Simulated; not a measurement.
The numbers below are computed, except where a source is named.
Db IV, configuration [Xe] 4f14 5d10 5f14 6s1.5 6p6 6d2 7d0.5 (fractional occupations, a model configuration).

Code: a radial shooting solver on a logarithmic mesh with Libxc functionals. Model: scalar-relativistic Kohn-Sham, XLYP, spin-polarised, spherical densities, finite nucleus; open shells are filled with parallel spins first (spin-orbit coupling, left out, can overturn this in heavy ions); Fermi nuclear charge, rms radius 5.96 fm (estimated from 0.836 A^(1/3) + 0.57 fm).

Energy parts (eV):
total: -1073430.42
kinetic: 1351091.44
electron-nucleus: -2795190.93
Hartree: 387143.11
exchange-correlation: -16474.05

Orbitals (lengths in bohr, moments of r in powers of bohr; <r^-3> diverges for s and p1/2; r(90%) holds 90 % of the orbital's charge):
1s up: occ. 1; eigenvalue (eV) -161682.5; r(90%) 0.0208; <1/r> 159.7
1s down: occ. 1; eigenvalue (eV) -161682.4; r(90%) 0.0208; <1/r> 159.7
2s up: occ. 1; eigenvalue (eV) -31936.43; r(90%) 0.0730; <1/r> 37.73
2s down: occ. 1; eigenvalue (eV) -31936.34; r(90%) 0.0730; <1/r> 37.73
2p up: occ. 3; eigenvalue (eV) -25039.06; r(90%) 0.0743; <1/r> 28.72; <r^-3> 85390
2p down: occ. 3; eigenvalue (eV) -25038.98; r(90%) 0.0743; <1/r> 28.72; <r^-3> 85390
3s up: occ. 1; eigenvalue (eV) -8417.956; r(90%) 0.177; <1/r> 13.66
3s down: occ. 1; eigenvalue (eV) -8417.911; r(90%) 0.177; <1/r> 13.66
3p up: occ. 3; eigenvalue (eV) -6557.393; r(90%) 0.192; <1/r> 11.20; <r^-3> 21850
3p down: occ. 3; eigenvalue (eV) -6557.348; r(90%) 0.192; <1/r> 11.20; <r^-3> 21850
3d up: occ. 5; eigenvalue (eV) -5266.655; r(90%) 0.181; <1/r> 10.19; <r^-3> 2103
3d down: occ. 5; eigenvalue (eV) -5266.592; r(90%) 0.181; <1/r> 10.19; <r^-3> 2103
4s up: occ. 1; eigenvalue (eV) -2331.536; r(90%) 0.368; <1/r> 5.990
4s down: occ. 1; eigenvalue (eV) -2331.448; r(90%) 0.368; <1/r> 5.990
4p up: occ. 3; eigenvalue (eV) -1727.535; r(90%) 0.408; <1/r> 5.039; <r^-3> 6149
4p down: occ. 3; eigenvalue (eV) -1727.445; r(90%) 0.408; <1/r> 5.039; <r^-3> 6149
4d up: occ. 5; eigenvalue (eV) -1235.640; r(90%) 0.431; <1/r> 4.531; <r^-3> 552.7
4d down: occ. 5; eigenvalue (eV) -1235.537; r(90%) 0.431; <1/r> 4.531; <r^-3> 552.7
4f up: occ. 7; eigenvalue (eV) -754.5926; r(90%) 0.428; <1/r> 4.186; <r^-3> 128.8
4f down: occ. 7; eigenvalue (eV) -754.4956; r(90%) 0.428; <1/r> 4.187; <r^-3> 128.8
5s up: occ. 1; eigenvalue (eV) -583.4437; r(90%) 0.725; <1/r> 2.805
5s down: occ. 1; eigenvalue (eV) -583.2574; r(90%) 0.725; <1/r> 2.804
5p up: occ. 3; eigenvalue (eV) -386.5972; r(90%) 0.836; <1/r> 2.346; <r^-3> 1658
5p down: occ. 3; eigenvalue (eV) -386.4176; r(90%) 0.835; <1/r> 2.346; <r^-3> 1658
5d up: occ. 5; eigenvalue (eV) -213.7573; r(90%) 0.976; <1/r> 1.983; <r^-3> 127.4
5d down: occ. 5; eigenvalue (eV) -213.5207; r(90%) 0.975; <1/r> 1.984; <r^-3> 127.6
5f up: occ. 7; eigenvalue (eV) -55.8484; r(90%) 1.38; <1/r> 1.472; <r^-3> 18.19
5f down: occ. 7; eigenvalue (eV) -55.3063; r(90%) 1.37; <1/r> 1.479; <r^-3> 18.36
6s up: occ. 1; eigenvalue (eV) -116.1016; r(90%) 1.56; <1/r> 1.212
6s down: occ. 0.5; eigenvalue (eV) -115.1553; r(90%) 1.56; <1/r> 1.217
6p up: occ. 3; eigenvalue (eV) -68.4986; r(90%) 1.99; <1/r> 0.9354; <r^-3> 276.2
6p down: occ. 3; eigenvalue (eV) -67.1743; r(90%) 1.98; <1/r> 0.9390; <r^-3> 279.4
6d up: occ. 2; eigenvalue (eV) -31.0740; r(90%) 2.94; <1/r> 0.6327; <r^-3> 11.79
6d down: occ. 0; eigenvalue (eV) -29.7978; r(90%) 3.01; <1/r> 0.6238; <r^-3> 11.42
7d up: occ. 0.5; eigenvalue (eV) -12.9877; r(90%) 6.70; <1/r> 0.2708; <r^-3> 2.456

The highest occupied level is 7d up at -12.988 eV. The configuration is held as typed, so some empty levels lie below it. Spin moment in Bohr magnetons: 3. The spin density at the nucleus is 3050 e/bohr^3 (1s 8, 2s -0, 3s 2, 4s 2, 5s 3, 6s 3035). The electron density at the nucleus is 2.138e+07 e/bohr^3 (large components only).

Run time: the run behind this took 0.34 s of wall time on one thread (processor not recorded).
